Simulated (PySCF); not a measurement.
Simulated Si 2p region for Cu(AsMe3)(SiH3) (`C[As](C)(C)->[Cu][SiH3]`), binding energy against the vacuum level.

Every computed line was given a Gaussian of 0.7 eV full width at half maximum and an area set by the number of equivalent atoms (split 2:1 within a doublet); the highest printed point is 100. Computed with delta-SCF UKS SCAN, pcX-2 on the ionised atom (unc-x2c-TZVPall on a metal), pcseg-1 elsewhere, spin-free X2C in PySCF.

| binding energy (eV) | intensity |
| --- | --- |
| 103.5 | 0 |
| 103.6 | 1 |
| 103.7 | 3 |
| 103.8 | 6 |
| 103.9 | 12 |
| 104.0 | 23 |
| 104.1 | 38 |
| 104.2 | 57 |
| 104.3 | 77 |
| 104.4 | 92 |
| 104.5 | 100 |
| 104.6 | 100 |
| 104.7 | 93 |
| 104.8 | 83 |
| 104.9 | 74 |
| 105.0 | 66 |
| 105.1 | 60 |
| 105.2 | 52 |
| 105.3 | 42 |
| 105.4 | 32 |
| 105.5 | 22 |
| 105.6 | 13 |
| 105.7 | 7 |
| 105.8 | 4 |
| 105.9 | 2 |
| 106.0 | 1 |
| 106.1 | 0 |

How many maxima does the curve show, and how many computed lines lie under it?

The curve has 1 maximum (at 104.5 eV). Under it lie 2 lines from 1 inequivalent silicon site, drawn as a 2p3/2, 2p1/2 pair. At this width some lines have no maximum of their own.

Decompose the envelope and assign each component. Bonds: Cu1–As2, Cu1–Si15, As2–C3, As2–C4, As2–C5. Hydrogens: H6, H7, H8 on C3; H9, H10, H11 on C4; H12, H13, H14 on C5; H16, H17, H18 on Si15.

```csv
position (eV),relative area,line,atoms,environment
104.50,0.67,Si 2p3/2,Si15,silicon bonded to Cu and 3 H
105.12,0.33,Si 2p1/2,Si15,silicon bonded to Cu and 3 H
```

What are the centre and the root-mean-square width of the whole band?

The area-weighted mean of the lines is 104.71 eV. Their own spread about it is 0.29 eV (rms) and each Gaussian has σ = 0.7/2.355 = 0.30 eV; the variances add, which gives 0.42 eV.

Shake-up satellites, vibrational structure and lifetime widths aren't simulated. 2p3/2 and 2p1/2 are the ΔSCF energy of one spin-free 2p hole plus the eigenvalues of a spin–orbit and ligand-field matrix of the shell. 2p1/2 minus 2p3/2 (ligand field included): Si 0.62 eV. Isolated species at its PBE0-D3(BJ)/def2-SVP geometry, gas phase. Metal 2p energies of this one-determinant scheme are less reliable than its 1s energies.

On an Intel Xeon at 2.50 GHz with one thread, no GPU (shared host), this took 2.7 min and 0.94 GiB of memory at its peak.
